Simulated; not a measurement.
Reactions of `CC(=N)SBO`.

Isolated molecules relaxed with PBE0-D4/def2-TZVP; ΔE leaves out vibrations. CBS: MP2 limit from def2 TZ/QZ plus the TZ coupled-cluster correction, frozen cores. This one scheme is used for every species. def2 core potentials past Kr. For Te outer-core shells are correlated without core-valence functions, which leaves a few kJ/mol of doubt a bond. One conformer a species, not always the lowest.

Task: Order these by ΔE at CCSD(T)/CBS, lowest first. (Estimate.)
A. `CC(=N)SBO` + `O[SiH2]O` → `CC(=N)O[SiH2]O` + `OBS`
B. `CC(=N)SBO` + NH₃ → `CC(=N)N` + `OBS`
C. `CC(=N)SBO` + H–F → `OBF` + `CC(=N)S`
D. `CC(=N)SBO` + `C[SiH3]` → `OBC[SiH3]` + `CC(=N)S`
E. `CC(=N)SBO` + H₂Te → `OB[TeH]` + `CC(=N)S`
F. `CC(=N)SBO` + `OCO` → `OBOCO` + `CC(=N)S`

Result: C (-81.8 kJ/mol), F (-60.9 kJ/mol), A (-24.7 kJ/mol), B (-14.3 kJ/mol), E (+15.8 kJ/mol), D (+50.0 kJ/mol).

Largest T1 diagnostic: 0.014, for `CC(=N)SBO`.

Wall-clock times of runs on species here: PBE0-D4/def2-TZVP vibrational analysis (11 runs), 1.2 s to 3.4 min each. They ran on 2 to 4 threads of various AMD EPYC, Arm Neoverse and Intel Xeon processors (where recorded). Some shared hosts; development build.
